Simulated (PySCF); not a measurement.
The geometry has D3d symmetry (within 0.05 Å) and had no frequency check at the DFT level, so a distortion to lower symmetry isn't ruled out.

Delta-SCF ions had no search for a lower state. Excitations are Tamm–Dancoff values on a coarser integration grid. The basis has no diffuse functions, so Rydberg states are missing or too high.

**C12H24KO6 (charge +1) with the pieces (SMILES) C1COCCOCCOCCOCCOCCO1 (charge 1, multiplicity 1)**

These are CAM-B3LYP-D3(BJ)/def2-SVP // PBE0-D3(BJ)/def2-SVP run with PySCF 2.14.0 values and carry that method's errors.

```yaml
HOMO: -12.09 eV
LUMO: -2.20 eV
HOMO–LUMO gap: 9.90 eV
S1 excitation (TDA): 7.59 eV
S1 oscillator strength: 0.027
T1 excitation (TDA): 7.44 eV
S1–T1 gap (TDA): 0.15 eV
vertical ionisation energy (Delta-SCF): 12.61 eV
vertical electron affinity (Delta-SCF): 1.86 eV
charge on the central atom (Mulliken): 0.52 e
charge on the central atom (meta-Löwdin): 0.74 e
total_energy: -1521.7506 Ha
cost: around 110 core-minutes (rough)
```

```xyz
43

K      0.0013    -0.0015     0.0006
C     -0.6081     3.5518    -0.3801
C      0.8795     3.4672    -0.5786
O      1.3936     2.4085     0.1902
C      2.7943     2.3029     0.1325
C      3.2508     1.2054     1.0527
O      2.7203    -0.0209     0.6160
C      3.1607    -1.1223     1.3704
C      2.6130    -2.3881     0.7728
O      1.2092    -2.3681     0.8424
C      0.6084    -3.5516     0.3793
C     -0.8792    -3.4673     0.5779
O     -1.3938    -2.4085    -0.1905
C     -2.7943    -2.3029    -0.1320
C     -3.2511    -1.2054    -1.0520
O     -2.7201     0.0210    -0.6159
C     -3.1611     1.1224    -1.3701
C     -2.6131     2.3883    -0.7728
O     -1.2091     2.3679    -0.8422
H     -0.9928     4.4278    -0.9361
H     -0.8356     3.7086     0.6923
H      1.3351     4.4284    -0.2739
H      1.1070     3.3129    -1.6514
H      3.1241     2.0867    -0.9024
H      3.2706     3.2515     0.4450
H      4.3569     1.1753     1.0505
H      2.9229     1.4227     2.0879
H      4.2659    -1.1777     1.3718
H      2.8279    -1.0291     2.4226
H      3.0195    -3.2517     1.3326
H      2.9474    -2.4822    -0.2788
H      0.9931    -4.4280     0.9345
H      0.8358    -3.7075    -0.6933
H     -1.3347    -4.4284     0.2729
H     -1.1067    -3.3134     1.6508
H     -3.2709    -3.2514    -0.4443
H     -3.1236    -2.0867     0.9030
H     -4.3572    -1.1750    -1.0492
H     -2.9239    -1.4228    -2.0874
H     -4.2662     1.1777    -1.3711
H     -2.8288     1.0292    -2.4224
H     -3.0193     3.2518    -1.3329
H     -2.9476     2.4828     0.2787
```
Charge +1, spin multiplicity 1.
